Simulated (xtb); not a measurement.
xtb input (GFN1-xTB):

```bash
xtb mol.xyz --gfn 1 --sp --chrg 0 --uhf 1
```
mol.xyz:
```
2

Zn    -0.00000000    -0.00000000    -0.05266854
H      0.00000000     0.00000000     1.58005619
```

Output:

```
-----------------------------------------------------------
     |                   =====================                   |
     |                           x T B                           |
     |                   =====================                   |
     |                         S. Grimme                         |
     |          Mulliken Center for Theoretical Chemistry        |
     |                    University of Bonn                     |
      -----------------------------------------------------------

   xtb is free software: you can redistribute it and/or modify it under
   the terms of the GNU Lesser General Public License as published by
   the Free Software Foundation, either version 3 of the License, or
   (at your option) any later version.

   xtb is distributed in the hope that it will be useful,
   but WITHOUT ANY WARRANTY; without even the implied warranty of
   MERCHANTABILITY or FITNESS FOR A PARTICULAR PURPOSE.  See the
   GNU Lesser General Public License for more details.

   Cite this work as:
   * C. Bannwarth, E. Caldeweyher, S. Ehlert, A. Hansen, P. Pracht,
     J. Seibert, S. Spicher, S. Grimme, WIREs Comput. Mol. Sci., 2020, 11,
     e01493. DOI: 10.1002/wcms.1493

   for GFN2-xTB:
   * C. Bannwarth, S. Ehlert and S. Grimme., J. Chem. Theory Comput., 2019,
     15, 1652-1671. DOI: 10.1021/acs.jctc.8b01176
   for GFN1-xTB:
   * S. Grimme, C. Bannwarth, P. Shushkov, J. Chem. Theory Comput., 2017,
     13, 1989-2009. DOI: 10.1021/acs.jctc.7b00118
   for GFN0-xTB:
   * P. Pracht, E. Caldeweyher, S. Ehlert, S. Grimme, ChemRxiv, 2019, preprint.
     DOI: 10.26434/chemrxiv.8326202.v1
   for GFN-FF:
   * S. Spicher and S. Grimme, Angew. Chem. Int. Ed., 2020, 59, 15665-15673.
     DOI: 10.1002/anie.202004239

   for ALPB and GBSA implicit solvation:
   * S. Ehlert, M. Stahn, S. Spicher, S. Grimme, J. Chem. Theory Comput.,
     2021, 17, 4250-4261. DOI: 10.1021/acs.jctc.1c00471

   for ddCOSMO and CPCM-X implicit solvation:
   * M. Stahn, S. Ehlert, S. Grimme, J. Phys. Chem. A,
     2023, XX, XXXX-XXXX. DOI: 10.1021/acs.jpca.3c04382

   for DFT-D4:
   * E. Caldeweyher, C. Bannwarth and S. Grimme, J. Chem. Phys., 2017,
     147, 034112. DOI: 10.1063/1.4993215
   * E. Caldeweyher, S. Ehlert, A. Hansen, H. Neugebauer, S. Spicher,
     C. Bannwarth and S. Grimme, J. Chem. Phys., 2019, 150, 154122.
     DOI: 10.1063/1.5090222
   * E. Caldeweyher, J.-M. Mewes, S. Ehlert and S. Grimme, Phys. Chem. Chem. Phys.
     2020, 22, 8499-8512. DOI: 10.1039/D0CP00502A

   for sTDA-xTB:
   * S. Grimme and C. Bannwarth, J. Chem. Phys., 2016, 145, 054103.
     DOI: 10.1063/1.4959605

   in the mass-spec context:
   * V. Asgeirsson, C. Bauer and S. Grimme, Chem. Sci., 2017, 8, 4879.
     DOI: 10.1039/c7sc00601b
   * J. Koopman and S. Grimme, ACS Omega 2019, 4, 12, 15120-15133.
     DOI: 10.1021/acsomega.9b02011

   for metadynamics refer to:
   * S. Grimme, J. Chem. Theory Comput., 2019, 155, 2847-2862
     DOI: 10.1021/acs.jctc.9b00143

   for SPH calculations refer to:
   * S. Spicher and S. Grimme, J. Chem. Theory Comput., 2021, 17, 1701-1714
     DOI: 10.1021/acs.jctc.0c01306

   for ONIOM refer to:
   * C. Plett, A. Katbashev, S. Ehlert, S. Grimme, M. Bursch,
     Phys. Chem. Chem. Phys., 2023, 25, 17860-17868. DOI: 10.1039/D3CP02178E

   for DIPRO refer to:
   * J. Kohn, N. Gildemeister, S. Grimme, D. Fazzi, A. Hansen,
     J. Chem. Phys., 2023, just accepted.

   for PTB refer to:
   * S. Grimme, M. Mueller, A. Hansen, J. Chem. Phys., 2023, 158, 124111.
     DOI: 10.1063/5.0137838

   with help from (in alphabetical order)
   P. Atkinson, C. Bannwarth, F. Bohle, G. Brandenburg, E. Caldeweyher
   M. Checinski, S. Dohm, S. Ehlert, S. Ehrlich, I. Gerasimov, C. Hölzer
   A. Katbashev, J. Kohn, J. Koopman, C. Lavigne, S. Lehtola, F. März, M. Müller,
   F. Musil, H. Neugebauer, J. Pisarek, C. Plett, P. Pracht, F. Pultar,
   J. Seibert, P. Shushkov, S. Spicher, M. Stahn, M. Steiner, T. Strunk,
   J. Stückrath, T. Rose, and J. Unsleber

   ID    Z sym.   atoms
    1   30 Zn     1
    2    1 H      2

           -------------------------------------------------
          |                Calculation Setup                |
           -------------------------------------------------

           -------------------------------------------------
          |                 G F N 1 - x T B                 |
           -------------------------------------------------

        Reference                      10.1021/acs.jctc.7b00118
      * Hamiltonian:
        H0-scaling (s, p, d)           1.850000    2.250000    2.000000
        zeta-weighting                 0.000000
      * Dispersion:
        s8                             2.400000
        a1                             0.630000
        a2                             5.000000
        s9                             0.000000
      * Repulsion:
        kExp                           1.500000
        rExp                           1.000000
      * Coulomb:
        alpha                          2.000000
        third order                    atomic
        anisotropic                    false
      * Halogen bond correction:
        rad-scale                      1.300000
        damping                        0.440000

          ...................................................
          :                      SETUP                      :
          :.................................................:
          :  # basis functions                   6          :
          :  # atomic orbitals                   6          :
          :  # shells                            4          :
          :  # electrons                         3          :
          :  # halogen bonds                     0          :
          :  max. iterations                   250          :
          :  Hamiltonian                  GFN1-xTB          :
          :  restarted?                      false          :
          :  GBSA solvation                  false          :
          :  PC potential                    false          :
          :  electronic temp.          300.0000000     K    :
          :  accuracy                    1.0000000          :
          :  -> integral cutoff          0.2500000E+02      :
          :  -> integral neglect         0.1000000E-07      :
          :  -> SCF convergence          0.1000000E-05 Eh   :
          :  -> wf. convergence          0.2000000E-04 e    :
          :  Broyden damping             0.4000000          :
          :  net charge                          0          :
          :  unpaired electrons                  1          :
          ...................................................

 iter      E             dE          RMSdq      gap      omega  full diag
   1     -1.2932255 -0.129323E+01  0.412E+00    4.34       0.0  T
   2     -1.2933602 -0.134681E-03  0.252E+00    4.38       1.0  T
   3     -1.2933593  0.881053E-06  0.697E-02    4.39       1.0  T
   4     -1.2933638 -0.451786E-05  0.729E-04    4.38      97.0  T
   5     -1.2933638 -0.508451E-09  0.941E-07    4.38   75151.5  T
   6     -1.2933638 -0.444089E-15  0.201E-07    4.38  100000.0  T

   *** convergence criteria satisfied after 6 iterations ***

         #    Occupation            Energy/Eh            Energy/eV
      -------------------------------------------------------------
         1        2.0000           -0.4638633             -12.6224
         2        1.0000           -0.3329805              -9.0609 (HOMO)
         3                         -0.1718962              -4.6775 (LUMO)
         4                         -0.1718962              -4.6775
         5                         -0.0507837              -1.3819
         6                          0.2681087               7.2956
      -------------------------------------------------------------
                  HL-Gap            0.1610843 Eh            4.3833 eV
             Fermi-level           -0.3254301 Eh           -8.8554 eV

 SCC (total)                   0 d,  0 h,  0 min,  0.002 sec
 SCC setup                      ...        0 min,  0.000 sec (  7.406%)
 Dispersion                     ...        0 min,  0.000 sec (  2.949%)
 classical contributions        ...        0 min,  0.000 sec (  1.556%)
 integral evaluation            ...        0 min,  0.000 sec ( 14.685%)
 iterations                     ...        0 min,  0.001 sec ( 54.146%)
 molecular gradient             ...        0 min,  0.000 sec (  9.156%)
 printout                       ...        0 min,  0.000 sec (  9.294%)

         :::::::::::::::::::::::::::::::::::::::::::::::::::::
         ::                     SUMMARY                     ::
         :::::::::::::::::::::::::::::::::::::::::::::::::::::
         :: total energy              -1.291479158586 Eh    ::
         :: gradient norm              0.015676917038 Eh/a0 ::
         :: HOMO-LUMO gap              4.383327779431 eV    ::
         ::.................................................::
         :: SCC energy                -1.293363794070 Eh    ::
         :: -> electrostatic           0.001872998785 Eh    ::
         :: repulsion energy           0.002034398543 Eh    ::
         :: dispersion energy         -0.000149763060 Eh    ::
         :: halogen bond corr.         0.000000000000 Eh    ::
         :: add. restraining           0.000000000000 Eh    ::
         :: total charge              -0.000000000000 e     ::
         :::::::::::::::::::::::::::::::::::::::::::::::::::::

           -------------------------------------------------
          |                Property Printout                |
           -------------------------------------------------

    * Orbital Energies and Occupations

         #    Occupation            Energy/Eh            Energy/eV
      -------------------------------------------------------------
         1        2.0000           -0.4638633             -12.6224
         2        1.0000           -0.3329805              -9.0609 (HOMO)
         3                         -0.1718962              -4.6775 (LUMO)
         4                         -0.1718962              -4.6775
         5                         -0.0507837              -1.3819
         6                          0.2681087               7.2956
      -------------------------------------------------------------
                  HL-Gap            0.1610843 Eh            4.3833 eV
             Fermi-level           -0.3254301 Eh           -8.8554 eV

  Mulliken/CM5 charges         n(s)   n(p)   n(d)
     1Zn    0.12092  0.11668   1.452  0.427  0.000
     2H    -0.12092 -0.11668   1.121  0.000  0.000

Wiberg/Mayer (AO) data.
largest (>0.10) Wiberg bond orders for each atom

 ---------------------------------------------------------------------------
     #   Z sym  total        # sym  WBO       # sym  WBO       # sym  WBO
 ---------------------------------------------------------------------------
     1  30 Zn   0.931 --     2 H    0.931
     2   1 H    0.931 --     1 Zn   0.931
 ---------------------------------------------------------------------------

Topologies differ in total number of bonds
Writing topology from bond orders to xtbtopo.mol

 dipole moment from electron density (au)
     X       Y       Z
   0.0000   0.0000  -0.5395  total (Debye):    1.371

           -------------------------------------------------
          | TOTAL ENERGY               -1.291479158586 Eh   |
          | GRADIENT NORM               0.015676917038 Eh/α |
          | HOMO-LUMO GAP               4.383327779431 eV   |
           -------------------------------------------------

------------------------------------------------------------------------
------------------------------------------------------------------------
 total:
Note: The following floating-point exceptions are signalling: IEEE_DENORMAL
normal termination of xtb
 SCF:
```
